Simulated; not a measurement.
Cost and result up the ladder for `Sc1ccc(-c2ccc(-c3ccc(S)o3)o2)o1` (25 atoms). The state is a singlet with charge 0. Geometry: PBE-D4/def2-SVP.

| atom | x (Å) | y (Å) | z (Å) |
| --- | --- | --- | --- |
| S1 | -3.8883 | 2.9706 | -3.8244 |
| C2 | -2.4201 | 2.2593 | -3.1926 |
| C3 | -1.2031 | 2.0020 | -3.7976 |
| C4 | -0.4257 | 1.2665 | -2.8534 |
| C5 | -1.2178 | 1.1333 | -1.7220 |
| C6 | -1.0030 | 0.5350 | -0.4360 |
| C7 | -1.7993 | 0.4317 | 0.6967 |
| C8 | -1.0375 | -0.2888 | 1.6579 |
| C9 | 0.1778 | -0.5821 | 1.0539 |
| C10 | 1.3414 | -1.2890 | 1.5063 |
| C11 | 2.5655 | -1.5780 | 0.9200 |
| C12 | 3.3183 | -2.2870 | 1.9033 |
| C13 | 2.5081 | -2.3967 | 3.0191 |
| S14 | 2.7299 | -3.2693 | 4.5191 |
| O15 | 1.2945 | -1.7990 | 2.7756 |
| O16 | 0.2026 | -0.0785 | -0.2199 |
| O17 | -2.4377 | 1.7196 | -1.9292 |
| H18 | -4.0271 | 3.9427 | -2.8712 |
| H19 | -0.9115 | 2.3212 | -4.8035 |
| H20 | 0.5960 | 0.8914 | -2.9687 |
| H21 | -2.8123 | 0.8325 | 0.8021 |
| H22 | -1.3284 | -0.5713 | 2.6745 |
| H23 | 2.8761 | -1.2931 | -0.0901 |
| H24 | 4.3411 | -2.6687 | 1.8189 |
| H25 | 2.5604 | -2.2042 | 5.3613 |

The program on 2 threads of AMD EPYC 7R13 on a shared host and a share (18 GiB) of an NVIDIA H100 80GB HBM3. Times are rough, and most runs start from the orbitals of an earlier one. PBE0-D4/def2-TZVP serves as the yardstick here, not as an exact answer. Differences are given only for rows in sets of like size (and for xTB, whose basis is part of the method), since another set adds its own error. Binding counts from free atoms at the same level (S triplet, C triplet, O triplet, H doublet; other spins of the atoms weren't run), without zero-point energy or a counterpoise term.

Single mean-field runs in def2-TZVP are fitted with def2-universal-jkfit.

| level | functions | wall time |
| --- | --- | --- |
| PBE-D4/def2-SVP | 286 | 9 s |
| PBE0-D4/def2-SVP | 286 | 10 s |
| PBE-D4/def2-TZVP (with forces) | 587 | 11 s |
| PBE0-D4/def2-TZVP | 587 | 12 s |
| r2SCAN-D4/def2-TZVP | 587 | 13 s |

(1) Estimate what each level gives for the binding energy per atom (eV).

Answers

(1) 
```tsv
level	binding energy per atom (eV)	difference from PBE0-D4/def2-TZVP (eV)
PBE-D4/def2-SVP	5.33	–
PBE0-D4/def2-SVP	5.17	–
PBE-D4/def2-TZVP (with forces)	5.25	0.16
PBE0-D4/def2-TZVP	5.08	0.00
r2SCAN-D4/def2-TZVP	5.04	-0.04
```
